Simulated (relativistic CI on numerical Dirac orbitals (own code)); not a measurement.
Hs⁶⁺ (6d2) in a crystal field

Calculated by Dirac-Coulomb-Breit CI, orbitals from a KLI potential per configuration, QED by a radiative potential, valence Slater integrals scaled by 0.85, one configuration in a parametric crystal field (own radial code).

Field parameters in Wybourne normalisation: Oh B⁴₀ = 21Dq, B⁴₄ = √(5/14) B⁴₀. The field is a parameter set, without covalency.

S and J are read from ⟨S²⟩ = S(S + 1) and ⟨J²⟩ = J(J + 1) of each level; they are not fictitious spins.

Oh, 10Dq = 11150 cm⁻¹, the lowest 10 levels:

```tsv
E (cm⁻¹)	Degeneracy	Irrep	S	J
0.0	2	E	0.91	2.09
1212	3	T2	0.87	2.13
15786	1	A1	0.84	1.56
17852	3	T1	0.99	3.05
20456	3	T2	0.88	3.13
23605	1	A2	1.00	3.00
25532	2	E	0.52	2.65
29191	3	T2	0.69	2.51
29667	3	T1	0.87	3.36
30062	1	A1	0.89	3.54
```

Oh, 10Dq = 20100 cm⁻¹, the lowest 10 levels:

```csv
E (cm⁻¹),Degeneracy,Irrep,S,J
0.0,2,E,0.91,2.21
1284,3,T2,0.88,2.27
14735,1,A1,0.82,2.30
16642,3,T1,0.99,3.10
21439,3,T2,0.65,3.23
24364,2,E,0.41,2.83
29601,1,A2,1.00,3.00
33243,3,T2,0.82,2.67
34514,1,A1,0.95,3.19
34600,3,T1,0.92,3.24
```

Oh, 10Dq = 29000 cm⁻¹, the lowest 16 levels:

```tsv
E (cm⁻¹)	Degeneracy	Irrep	S	J
0.0	2	E	0.91	2.32
1142	3	T2	0.89	2.37
13736	1	A1	0.82	2.63
15558	3	T1	0.99	3.13
21545	3	T2	0.47	3.26
23395	2	E	0.34	2.93
36547	1	A2	1.00	3.00
38274	1	A1	0.82	3.22
39192	3	T2	0.90	2.75
41080	3	T1	0.93	3.20
42294	2	E	0.93	3.41
46643	3	T2	0.55	3.07
46693	3	T1	0.88	2.44
48100	1	A1	0.55	2.69
57440	2	E	0.93	3.04
60013	3	T1	0.41	3.91
```

The free-ion ground term has S = 1. Every field shown keeps that spin.

Levels of this model without a field, named by their leading LS term: 3F_2 0, 3P_0 15781, 3F_3 18387, 3P_2 26613, 3F_4 27734, 3P_1 29035, 1G_4 44548, 3P_2 48813 cm⁻¹.
